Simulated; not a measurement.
Consider the redistribution: `C[SiH](F)SS` + `CB[SiH3]` → `CB[SiH](C)F` + `[SiH3]SS`.

Computed with an electronic-structure code on PBE0-D4/def2-TZVP structures; ΔE is electronic, products minus reactants. CCSD(T)/CBS is the MP2 limit (def2-TZVPP, def2-QZVPP) plus CCSD(T) − MP2 in def2-TZVPP, frozen cores. Functionals use def2-TZVPP. B3LYP here is the variant with VWN-RPA as its local correlation; programs differ in this. Each species was taken in one conformer, which may not be the lowest.

`C[SiH](F)SS`:

Cartesian coordinates in Å:
```
C -0.409 0.481 -1.289
Si -0.637 0.387 0.542
F 0.324 1.468 1.227
S -0.214 -1.543 1.354
S 1.693 -1.799 0.597
H -0.582 1.503 -1.635
H 0.604 0.186 -1.568
H -1.117 -0.182 -1.790
H -2.025 0.668 0.983
H 2.363 -1.170 1.580
```

`CB[SiH3]`:

```xyz
10

C     0.424   -0.944    1.193
B     0.585   -0.314   -0.214
Si   -0.713    0.998   -1.030
H     1.024   -0.270    1.832
H     0.878   -1.931    1.309
H    -0.584   -0.937    1.611
H     1.563   -0.586   -0.856
H    -0.016    2.202   -1.565
H    -1.781    1.457   -0.096
H    -1.382    0.326   -2.185
```

`CB[SiH](C)F`:

Z-matrix (Å, degrees):
```
C
B 1 1.554
H 1 1.104 2 104.0
H 1 1.094 2 113.5 3 -113.2
H 1 1.092 2 116.9 3 117.4
Si 2 2.014 1 121.1 3 -103.3
H 2 1.201 1 117.9 3 75.0
F 6 1.613 2 112.2 1 169.8
C 6 1.868 2 111.3 1 -69.1
H 6 1.494 2 110.1 1 51.9
H 9 1.094 6 110.3 2 60.0
H 9 1.092 6 111.4 2 -60.1
H 9 1.092 6 110.6 2 179.5
```

`[SiH3]SS`:

Cartesian coordinates in Å:
```
Si -0.671 0.367 0.662
S 0.001 -1.484 -0.185
S 0.970 -0.680 -1.822
H -1.519 1.097 -0.310
H 0.495 1.204 1.041
H -1.456 0.004 1.871
H 2.180 -0.507 -1.257
```

```tsv
level	ΔE (kJ/mol)	difference from CCSD(T)/CBS
PBE-D4	22.8	2.7
r2SCAN-D4	23.3	3.2
PBE0-D4	22.2	2.1
B3LYP-D4	21.2	1.1
ωB97X-V	20.5	0.4
ωB97M-V	21.8	1.7
B2PLYP	19.1	-1.0
PBE	20.9	0.8
r2SCAN	22.9	2.8
PBE0	20.5	0.4
B3LYP	18.0	-2.1
HF/def2-TZVPP	14.9	-5.2
MP2/def2-TZVPP	20.4	0.3
SCS-MP2/def2-TZVPP	18.2	-1.9
CCSD/def2-TZVPP	19.4	-0.7
CCSD(T)/def2-TZVPP	20.6	0.5
HF/def2-QZVPP	14.5	-5.6
MP2/def2-QZVPP	20.0	-0.1
SCS-MP2/def2-QZVPP	17.8	-2.3
HF/CBS(def2)	14.5	-5.6
MP2/CBS(def2)	19.9	-0.2
CCSD/CBS(def2)	18.9	-1.2
CCSD(T)/CBS	20.1	0
```

Largest T1 diagnostic among the species: 0.012.

In def2-TZVPP, CCSD(T) changes the Hartree–Fock value by +5.7 kJ/mol (the triples alone add +1.2 kJ/mol) and MP2 changes it by +5.6 kJ/mol. The D4 term adds +3.1 kJ/mol with B3LYP and +1.7 kJ/mol with PBE0; it sums over pairs of atoms, weighted by their polarisabilities, and B3LYP, whose exchange is more repulsive, gets the larger term.

CCSD(T)/CBS has its own doubt, a few kJ/mol and more with outer-core shells, so smaller differences from it don't rank the levels.

Wall-clock times of runs on species here (7 to 13 atoms): PBE-D4/def2-TZVPP single point (4 runs), 2.4 to 2.8 s each; B3LYP-D4/def2-TZVPP single point (4 runs), 4.2 to 5.5 s each; B97M-V/def2-TZVPP single point (3 runs), 7.5 to 11 s each; wB97M-V/def2-TZVPP single point (4 runs), 10 to 14 s each; PBE0-D4/def2-TZVP relaxation (4 runs), 19 to 77 s each; PBE0-D4/def2-TZVP vibrational analysis (3 runs), 71 s to 2.1 min each. They ran on 2 to 4 threads of AMD EPYC 7B13 or Arm Neoverse V1 (where recorded). Some hosts were shared, and the program was a development build.
